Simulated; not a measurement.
Species: N$_{2}$O$_{2}$ (charge 0, singlet). SMILES: N#[O+].O=[N-]
Coordinates optimised at B3LYP-D3(BJ)/def2-TZVP:
```
N
O 1 1.1464
N 1 1.9797 2 101.09
O 3 1.1464 1 101.09 2 0.00
```
Charge 0, spin multiplicity 1.

Property: vertical electron affinity (to the doublet state of charge -1; a negative value means that the extra electron is unbound and the number depends on the basis; each state is the SCF solution reached for its spin; for the doublet the Hartree-Fock reference is unstable and T1 is 0.022; for the singlet the Hartree-Fock reference is unstable and T1 is 0.019), in eV. Cores are frozen in the correlated levels unless marked. UHF or UKS for open shells. Spin-orbit coupling is left out. No relativistic terms. Anions need diffuse functions: aug- sets have them; def2-D sets add few. CBS marks a two-point X^-3 extrapolation of the correlation energy; Hartree-Fock from the larger set.

```
level                                program  vertical electron affinity (eV)
-----------------------------------  -------  -------------------------------
HF/aug-cc-pVTZ                       unnamed                             1.57
SVWN5/def2-TZVPD                     unnamed                             1.22
r2SCAN/def2-TZVPD                    unnamed                             0.98
B3LYP/def2-TZVPD                     unnamed                             0.91
B2PLYP/def2-TZVPD                    unnamed                             0.35
RI-MP2/CBS(aug-cc-pVTZ,aug-cc-pVQZ)  unnamed                            -0.27
```
